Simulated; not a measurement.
Input (CCSD(T)/def2-SVPD):

Input:
```yaml
crystal:
  periodic: [false, false, false]
  atoms:
    - {symbol: Ba, position_ang: [-0.04697795, -0.86986741, -0.32433827]}
    - {symbol: Cl, position_ang: [1.03325575, 1.71937404, -0.37303954]}
    - {symbol: Cl, position_ang: [-0.87850484, 1.14607157, 1.44144796]}
basis:
  gaussian:
    orbitals: def2-SVPD
total_charge: 1
magnetization: {spin_polarized: true, initial_magnetization: 1}
correlation: {method: ccsd_t, electrons: outside_noble_gas}
output: {forces: true}
```

Output:

```
Functional definition: HF
integrals: 0.12 GiB planned
710 factors; integrals over basis functions are off by at most 4.1e-4 eV
mean field: 0.26 GiB planned
mean field evaluation 1: about -25676.9693 eV, gradient 2.0e1 eV
mean field evaluation 2: about -25676.9831 eV, gradient 2.0e1 eV
mean field evaluation 4: about -25679.6258 eV, gradient 1.2e0 eV
mean field evaluation 8: about -25679.6410 eV, gradient 7.9e-4 eV
mean field evaluation 16: about -25679.6151 eV, gradient 1.1e0 eV
mean field evaluation 32: about -25679.4695 eV, gradient 2.2e0 eV
mean field evaluation 64: about -25676.7839 eV, gradient 2.8e-2 eV
mean field evaluation 96: about -25676.3609 eV, gradient 9.0e0 eV
mean field evaluation 128: about -25676.7839 eV, gradient 2.6e-1 eV
mean field evaluation 160: about -25676.7840 eV, gradient 6.0e-4 eV
mean field -25679.64102999 eV, -943.7094015663 hartree, gradient 2.2e-6 eV, S^2 0.774774; 8 other end points of the search recorded, 0 dependent functions left out
determinant -25679.64102999 eV, -943.7094015663 hartree, with singles and doubles -25688.41739642 eV, -944.0319270838 hartree
determinant -25677.97079354 eV, -943.6480215088 hartree, with singles and doubles -25686.88851404 eV, -943.9757416926 hartree
determinant -25677.15132949 eV, -943.6179067605 hartree, with singles and doubles -25686.16542649 eV, -943.9491687151 hartree
determinant -25676.80182575 eV, -943.6050627349 hartree, with singles and doubles -25685.84526935 eV, -943.9374031575 hartree
determinant -25676.78395914 eV, -943.6044061490 hartree, with singles and doubles -25685.87044160 eV, -943.9383282204 hartree
determinant -25679.64102999 eV, -943.7094015663 hartree, with singles and doubles -25688.42902924 eV, -944.0323545820 hartree
14 core orbitals not correlated, not the lowest: weight in the atoms' cores, before any rotation towards them, 0.739 or more for the frozen orbitals, at most 0.258 for the correlated occupied ones
reference -25679.64102999 eV, -943.7094015663 hartree; 8, 7 occupied and 65, 66 virtual orbitals, 710 factors
densities: 0.54 GiB planned
second order -8.08183541 eV of doubles, -0.00000000 eV of singles
coupled cluster: 0.39 GiB planned
cycle   1  -8.78805219 eV  change   -5.3e-5 eV  update   3.4e-4
cycle   2  -8.78803358 eV  change    1.9e-5 eV  update   1.9e-4
cycle   3  -8.78801341 eV  change    2.0e-5 eV  update   1.2e-4
cycle   4  -8.78802647 eV  change   -1.3e-5 eV  update   4.9e-5
cycle   5  -8.78806701 eV  change   -4.1e-5 eV  update   3.5e-5
cycle   6  -8.78807167 eV  change   -4.7e-6 eV  update   2.0e-5
cycle   7  -8.78805497 eV  change    1.7e-5 eV  update   6.9e-6
cycle   8  -8.78804887 eV  change    6.1e-6 eV  update   2.0e-6
cycle   9  -8.78804979 eV  change   -9.2e-7 eV  update   6.7e-7
cycle  10  -8.78805014 eV  change   -3.5e-7 eV  update   2.3e-7
perturbative correction -0.24448824 eV, -0.0089847770 hartree
the calculation of the forces begins
Total energy: -25688.67356837 eV, -944.0413412293 hartree
Atom 0 at    -0.046978    -0.869867    -0.324338 Å, force    -0.063888    -1.182989    -0.441089 eV/Å
Atom 1 at     1.033256     1.719374    -0.373040 Å, force     0.188523     0.638450     0.071932 eV/Å
Atom 2 at    -0.878505     1.146072     1.441448 Å, force    -0.124635     0.544539     0.369156 eV/Å
Dipole moment:    -0.105411    -1.951848    -0.727765 e Å
```
